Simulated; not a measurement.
Q: These are the eigenvalues of the occupied orbitals of an atom or ion with whole-number occupations (eV). Method: Dirac Kohn-Sham, relativistic LDA (MacDonald-Vosko exchange, VWN5 correlation), spin-unpolarised, spherical densities, finite nucleus; Fermi nuclear charge, rms radius of each element as measured or else 0.836 A^(1/3) + 0.57 fm; computed with a radial shooting solver on a logarithmic mesh with Libxc functionals.

orbital  eigenvalue
1s1/2     -122051.3
2s1/2     -26254.12
2p1/2     -25530.68
2p3/2     -21529.63
3s1/2     -9505.212
3p1/2     -9183.551
3p3/2     -8210.387
3d3/2     -7715.926
3d5/2     -7513.869

Which element is it, and in what charge state? The configuration may be excited. Open shells, if any, fill j = l - 1/2 first.

A: Z = 93, neptunium, charge +65: Np65+ in [Ar] 3d10. The list shows which subshells hold electrons but not how many an open one holds; the 1s level, -4485.3 hartree, gives Z - s = 94.7 by -(Z - s)^2/2, which with screening and relativity narrows Z to a few neighbours, and the depths of the outer levels then fix element, charge and occupations together.

Cost: the calculation behind this took 0.06 s (wall time) on one thread (processor not recorded).
